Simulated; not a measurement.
Correlation energies from several functionals, in hartree. Species: Bh [Rn] 5f14 6d5 7s2; Cd2+ [Kr] 4d10; As4+ [Ar] 3d10 4s1; Lu2+ [Xe] 4f14 6s1. Calculated with a radial shooting solver on a logarithmic mesh with Libxc functionals: non-relativistic Kohn-Sham, PBE, spin-polarised, spherical densities, point nucleus. Every spin shell is full or empty, so the densities are truly spherical. Functionals are evaluated on that one density, not self-consistently.

functional,Bh,Cd2+,As4+,Lu2+
PW92,-11.543,-4.4725,-2.7568,-7.1392
VWN5,-11.588,-4.4923,-2.7701,-7.1693
PZ,-11.554,-4.4702,-2.7527,-7.1428
Chachiyo,-11.424,-4.4135,-2.7180,-7.0588
PBE,-6.9788,-2.4916,-1.4458,-4.1400
PBEsol,-7.7625,-2.8161,-1.6534,-4.6470
LYP,-5.9078,-2.3670,-1.4516,-3.7342
P86,-7.8097,-2.8154,-1.6405,-4.6608
PW91,-7.4601,-2.6922,-1.5754,-4.4515
TPSS,-6.9725,-2.4933,-1.4474,-4.1380
SCAN,-7.0509,-2.4750,-1.4470,-4.2013
B95,-8.7275,-3.0327,-1.7592,-5.1481

Time and hardware: 4 timed runs behind this needed 0.2 to 0.39 s of wall time each, on one thread (processor not recorded).
